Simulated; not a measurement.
Polarisability of neutral radium, [Rn] 7s2, at imaginary frequency. All-electron calculation, scalar-relativistic Kohn-Sham, LDA (Slater exchange, Perdew-Wang correlation), spin-polarised, spherical densities, finite nucleus; Fermi nuclear charge, rms radius 5.7211 fm. Program: a radial shooting solver on a logarithmic mesh with Libxc functionals. Response by self-consistent Sternheimer equations with the Hartree and adiabatic LDA kernel, the relativistic mass of each level held fixed and spin-orbit coupling left out.

| w (hartree) | alpha1(iw) (bohr^3) | alpha2(iw) (bohr^5) |
|---|---|---|
| 0.00266 | 218.2 | 6985 |
| 0.0143 | 214.5 | 6825 |
| 0.0360 | 196.0 | 6076 |
| 0.0697 | 154.2 | 4575 |
| 0.118 | 102.6 | 2956 |
| 0.186 | 62.11 | 1750 |
| 0.280 | 37.34 | 991.1 |
| 0.413 | 23.21 | 548.1 |
| 0.605 | 14.72 | 297.6 |
| 0.892 | 9.135 | 156.8 |
| 1.35 | 5.332 | 77.98 |
| 2.12 | 2.860 | 35.07 |
| 3.59 | 1.351 | 13.42 |
| 6.94 | 0.4938 | 3.913 |
| 17.5 | 0.1118 | 0.6592 |

Static values: alpha1 = 218.4 bohr^3 (32.36 angstrom^3; uncoupled 377.9), alpha2 = 6990 bohr^5, alpha3 = 188400 bohr^7. C6 = 4159, C8 = 619100, triple-dipole C9 = 647100 atomic units. One-pole (London) frequency 4 C6 / (3 alpha1^2) = 0.116 hartree, against 0.126 for minus the highest occupied eigenvalue. Recommended static value: 246 bohr^3 (Schwerdtfeger and Nagle, 2023 table).

The run behind this needed 2.4 s (wall time) on one thread (processor not recorded).
